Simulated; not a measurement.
`CC[Si]O` + `N[SiH2]F` → `CN[SiH2]F` + `C[Si]O`  (substitution at a C–C bond)

Gas-phase electronic energies from the program, PBE0-D4/def2-TZVP geometries. CCSD(T)/CBS adds triple-zeta CCSD(T) − MP2 to the extrapolated MP2 energy (def2 sets, frozen cores). This one scheme is used for every species. Functionals use def2-TZVPP. One conformer a species, not always the lowest.

(1) Is it downhill or uphill in electronic energy at CCSD(T)/CBS, and by how much? (Estimate.)

(2) What do these levels give: r2SCAN-D4, BHLYP, LC-ωPBE, CCSD(T)/def2-SVP, HF/def2-QZVPP, MP2/def2-QZVPP? (Estimate.)

Largest T1 diagnostic among the species: 0.014.

Answers

(1) The calculation gave: Uphill: ΔE = +7.1 kcal/mol.

(2) Computed: r2SCAN-D4 7.0, BHLYP 5.9, LC-ωPBE 6.6, CCSD(T)/def2-SVP 5.7, HF/def2-QZVPP 5.0, MP2/def2-QZVPP 7.6 kcal/mol.

In def2-TZVPP, CCSD(T) changes the Hartree–Fock value by +1.8 kcal/mol (the triples alone add +0.2 kcal/mol) and MP2 changes it by +2.4 kcal/mol. At CCSD(T), def2-SVP lies −1.4 kcal/mol from the extrapolated value and def2-TZVPP −0.3 kcal/mol.

Wall-clock times of runs on species here (7 to 10 atoms): LC-wPBE/def2-TZVPP single point (2 runs), 1.7 to 1.9 s each; PBE0-D4/def2-TZVP vibrational analysis (4 runs), 43 s to 3.2 min each. They ran on 2 to 4 threads of AMD EPYC 7R13 or Arm Neoverse V2 (where recorded). Some hosts were shared with other jobs. The program was a development build.
